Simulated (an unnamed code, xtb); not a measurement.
PBE against B3LYP (VWN5) for CH6F2Si2 (SMILES FC(F)([SiH3])[SiH3]), multiplicity 1. Each level is taken at its own relaxed geometries (xtb for GFN2-xTB; the unnamed code for the rest; where no basis is named, def2-TZVP; DFT functionals carry a dispersion term only where D3 is named).

The structure compared is the lowest at B3LYP (VWN5) among those that both levels reach and that pass the checks made (modes over 15 cm⁻¹, clear bonding, no singlet with degenerate open orbitals and, where defined, T1 under 0.022 for singlets or 0.03 for open shells and <S²> within 0.1 of the pure value). Its geometry at B3LYP (VWN5):

```xyz
11

F     -0.0974    -1.8621     0.2962
C     -0.0376    -0.6046    -0.3110
F     -0.0707    -0.8434    -1.6878
Si     1.6799     0.1641     0.1068
Si    -1.6481     0.3460     0.1555
H      1.7875     1.4681    -0.5846
H      1.7578     0.3626     1.5712
H      2.7282    -0.7687    -0.3571
H     -2.8049    -0.4660    -0.2768
H     -1.6329     1.6553    -0.5339
H     -1.6615     0.5487     1.6213
```
Charge 0, spin multiplicity 1.

```
quantity                               GFN2-xTB    PBE  B3LYP (VWN5)  PBE − B3LYP (VWN5)
-------------------------------------  --------  -----  ------------  ------------------
mean C–Si bond (Å)                        1.936  1.934         1.927              +0.007
mean F–C bond (Å)                         1.387  1.404         1.398              +0.006
mean Si–H bond (Å)                        1.460  1.493         1.479              +0.013
highest mode (cm⁻¹)                        2324   2197          2260                 -62
harmonic zero-point energy (kcal/mol)     36.19  36.55         37.95               -1.40
```

The ab initio and DFT runs are restricted. Only some starts were tried; other isomers or loose complexes may lie lower. Modes are matched by rank, not by symmetry. 

B3LYP (VWN5) is itself an approximate functional, so these are differences between two approximations. Differences are taken before rounding.
Bonds are judged by distance (1.2 times the sum of covalent radii, 1.32 for bridging hydrogen, 1.5 where pieces are held stiffly; atoms across a flat four-ring of two O, N, S or halogen bridges, and doubly bridged s-block atoms, are not joined).
